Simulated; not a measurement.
Correlation energies from several functionals, in hartree. Species: Ca [Ar] 4s2; Cr+ [Ar] 3d5; Rn [Rn]; Pu66+ [Ar] 3d10; Yb [Xe] 4f14 6s2. Calculated with a radial shooting solver on a logarithmic mesh with Libxc functionals: non-relativistic Kohn-Sham, exchange-only B88, spin-polarised, spherical densities, point nucleus. Every spin shell is full or empty, so the densities are truly spherical. Functionals are evaluated on that one density, not self-consistently.

functional        Ca       Cr+       Rn    Pu66+       Yb
PW92         -1.5751   -1.9187  -8.9890  -3.8377  -7.1073
VWN5         -1.5821   -1.9284  -9.0245  -3.8484  -7.1369
PZ           -1.5726   -1.9086  -8.9994  -3.8548  -7.1109
Wigner       -1.0183   -1.1090  -4.6449  -1.5651  -3.7641
PBE         -0.77208  -0.97491  -5.3203  -1.6860  -4.1245
PBEsol      -0.89853   -1.1241  -5.9495  -1.9457  -4.6328
P86         -0.88778   -1.1033  -5.9799  -2.3726  -4.6508
PW91        -0.84505   -1.0644  -5.7032  -1.9513  -4.4324
AM05         -1.4311   -1.7587  -8.4785  -3.5739  -6.6740
OP (B88)    -0.79540  -0.96725  -4.5769  -1.6024  -3.6456
revTPSS     -0.79760  -0.99499  -5.3638  -1.6999  -4.1653
SCAN        -0.77211  -0.97817  -5.3439  -1.6785  -4.1954
r2SCAN      -0.77948  -0.98487  -5.3641  -1.6814  -4.2140
B95         -0.91024   -1.1482  -6.6035  -2.5392  -5.1130
Tao-Mo      -0.71539  -0.91711  -5.2011  -1.6293  -4.0257

Time and hardware: 5 timed runs behind this took 0.19 to 0.44 s of wall time each (median 0.23 s), on one thread (processor not recorded).
